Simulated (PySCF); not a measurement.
A GIAO shielding run with PySCF (density fitting, non-relativistic, gas phase) on SMILES FCC([C@@](C)([SiH3])CF)=S, C5H10F2SSi:

```
$ OMP_NUM_THREADS=1 python probes_run.py task.json out

{"job": {"kind": "nmr", "xc": "PBE0", "basis": "pcSseg-1"}, "charge": 0, "multiplicity": 1}
C     -1.362081    -1.206906    -0.551593
C     -0.207210    -0.329991    -0.062674
Si     1.410583    -0.913445    -0.986260
C     -0.022596    -0.527899     1.438027
F     -1.101224    -0.019320     2.130744
C     -0.396161     1.084430    -0.433860
S     -1.302175     1.562257    -1.704763
C      0.258975     2.166778     0.375447
F      1.546498     1.858377     0.753519
H     -2.286516    -0.908444    -0.057935
H     -1.168202    -2.252844    -0.324340
H     -1.504496    -1.102230    -1.623243
H      1.554172    -2.324143    -0.623452
H      1.132427    -0.747264    -2.409014
H      2.559704    -0.135882    -0.545827
H      0.863882    -0.030763     1.836546
H      0.019941    -1.594176     1.679479
H      0.307589     3.097384    -0.196898
H     -0.312913     2.333331     1.298636
```

Hardware: 1 thread of an Arm Neoverse N1, shared host. The job also computes population analyses, field gradients.

Q: How large is the calculation?

A: 88 electrons, 217 basis functions and 1171 auxiliary functions.

Q: How long does it take, and how much memory does it need?

A: 92 s of wall time, with 14 SCF cycles and 5 response iterations; peak memory 1.1 GiB. Times on a shared host scatter by some tens of per cent.
